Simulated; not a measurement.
Exchange energies: the exact (Fock) value of the Kohn-Sham orbitals and density-functional approximations, in hartree. Species: Rn40+ [Kr] 4d10; Au [Xe] 4f14 5d10 6s1; Rh4+ [Kr] 4d5; Rn3+ [Hg] 6p3. Calculated with a radial shooting solver on a logarithmic mesh with Libxc functionals: non-relativistic Kohn-Sham, PBE, spin-polarised, spherical densities, point nucleus. Every spin shell is full or empty, so the densities are truly spherical. Functionals are evaluated on that one density, not self-consistently.

[
 {"functional": "exact", "Rn40+": "-319.637", "Au": "-338.083", "Rh4+": "-132.618", "Rn3+": "-386.539"},
 {"functional": "LDA", "Rn40+": "-305.63", "Au": "-325.30", "Rh4+": "-125.78", "Rn3+": "-372.15"},
 {"functional": "PBE", "Rn40+": "-318.30", "Au": "-337.06", "Rh4+": "-131.98", "Rn3+": "-385.09"},
 {"functional": "PW91", "Rn40+": "-319.56", "Au": "-338.37", "Rh4+": "-132.54", "Rn3+": "-386.56"},
 {"functional": "PW86", "Rn40+": "-318.48", "Au": "-336.92", "Rh4+": "-132.38", "Rn3+": "-384.80"},
 {"functional": "AM05", "Rn40+": "-306.70", "Au": "-325.97", "Rh4+": "-126.30", "Rn3+": "-372.87"},
 {"functional": "EV93", "Rn40+": "-318.58", "Au": "-336.49", "Rh4+": "-132.30", "Rn3+": "-384.36"},
 {"functional": "APBE", "Rn40+": "-320.38", "Au": "-339.06", "Rh4+": "-133.00", "Rn3+": "-387.29"},
 {"functional": "TPSS", "Rn40+": "-318.36", "Au": "-336.78", "Rh4+": "-132.25", "Rn3+": "-384.69"},
 {"functional": "revTPSS", "Rn40+": "-316.65", "Au": "-335.16", "Rh4+": "-131.39", "Rn3+": "-382.95"},
 {"functional": "SCAN", "Rn40+": "-319.74", "Au": "-338.37", "Rh4+": "-132.85", "Rn3+": "-386.61"},
 {"functional": "MS2", "Rn40+": "-317.50", "Au": "-335.95", "Rh4+": "-131.86", "Rn3+": "-383.83"},
 {"functional": "MVS", "Rn40+": "-319.71", "Au": "-338.42", "Rh4+": "-132.67", "Rn3+": "-386.71"}
]

Run times: 4 timed runs behind this took 0.2 to 0.33 s of wall time each, on one thread (processor not recorded).
